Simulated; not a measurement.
The structure below was handed to an optimiser as a first guess. CH3F, start shape: square pyramidal with the centre at the apex.

```xyz
5

C      0.0000     0.0457     0.3722
H      0.9407     0.0457    -0.0664
H      0.0000     0.9864    -0.0664
H     -0.9407     0.0457    -0.0664
F      0.0000    -1.1236    -0.1730
```
Charge 0, spin multiplicity 1.

Method: PBE/def2-TZVP, restricted as run.

After 10 energy evaluations the energy has fallen by 187.9 kcal/mol and the intended bonds are there, in a shape that is tetrahedral. The end point (C3v): minimum.

Final geometry:
Bonds (Å): C1–H2 1.100, C1–H3 1.100, C1–H4 1.100, C1–F5 1.395; angles (°): H2–C1–H3 109.9, H2–C1–H4 109.9, H2–C1–F5 109.0, H3–C1–H4 109.9, H3–C1–F5 109.0, H4–C1–F5 109.0.

Bonds are judged by distance (1.2 times the sum of covalent radii, 1.32 for bridging hydrogen, 1.5 where pieces are held stiffly; atoms across a flat four-ring of two O, N, S or halogen bridges, and doubly bridged s-block atoms, are not joined).
